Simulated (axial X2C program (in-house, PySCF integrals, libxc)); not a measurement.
# Low determinants of RaSe at the PBE0 level, two-component

All values were computed with an in-house relativistic program for diatomic molecules. Two-component (2c) means X2C with spin–orbit coupling and atomic mean-field two-electron Coulomb and Gaunt terms. Basis: Ra dyall-cv3z [15s17p11d7f1g], Se dyall-cv3z [8s9p6d4f1g] (cores contracted in-house); Gaussian nuclei, density fitting, unrestricted open shells. Masses: Ra 226.025 u, Se 79.917 u.

Search at 2.800 Å (vertical energies from the lowest determinant):

```tsv
ΔE (eV)	state	electrons beyond evenly filled partner blocks	electrons in ±ω = 1/2, 3/2, 5/2, 7/2
0.00	Ω = 0	none	72 36 12 2
1.07	Ω = 2	ω = 1/2, ω = 3/2	73 35 12 2
1.09	Ω = 1	ω = -1/2, ω = 3/2	73 35 12 2
1.28	Ω = 1	2 × ω = 1/2	72 36 12 2
2.80	Ω = 3	2 × ω = 3/2	72 36 12 2
2.90	Ω = 4	ω = 3/2, ω = 5/2	72 35 13 2
2.93	Ω = 1	ω = -3/2, ω = 5/2	72 35 13 2
```

Lowest determinant, Ω = 0 (closed shell): Re = 2.738 Å, ωe = 229.9 cm⁻¹.

The determinant in row 2 of the search, Ω = 2 (⟨Sz⟩ = 1.00, ⟨Lz⟩ = 1.00 at PBE0), was followed along the bond at PBE0; measured from the minimum of the lowest determinant it gives:

Te = 0.886 eV (7148 cm⁻¹), Re = 3.049 Å, ωe = 153.5 cm⁻¹.

The determinant in row 3 of the search, Ω = 1 (⟨Sz⟩ = 0.00, ⟨Lz⟩ = 1.00 at PBE0), was followed along the bond at PBE0; measured from the minimum of the lowest determinant it gives:

Te = 0.899 eV (7252 cm⁻¹), Re = 3.048 Å, ωe = 154.5 cm⁻¹.

(1) Compare the bond of the determinant in row 2 with that of the lowest one.

The search compares states at one distance, so a state with another bond length can lie lower; it is not exhaustive and yields mostly the lowest determinant of each block pattern, so other components and higher states of one pattern are missing. These are energies of single determinants, not of spin-adapted states; PBE0 term energies can be off by some tenths of an eV, and the functional has no current term. Open-shell Ω = 0 determinants with evenly filled partner blocks cannot be reached by this program, so the Ω shown need not be the lowest component.

Results:

(1) At PBE0 its Re is 0.311 Å longer and its force constant, which goes as ωe², is 0.45 times that of the lowest determinant. T0 ≈ Te + Δωe/2 = 7148 + (-38) = 7110 cm⁻¹.

Timing: 4 timed runs behind this (inputs of 2 atoms) needed 12 to 41 s of wall time each, on 2 threads of Arm Neoverse V1. The hosts were shared, so the times are rough.
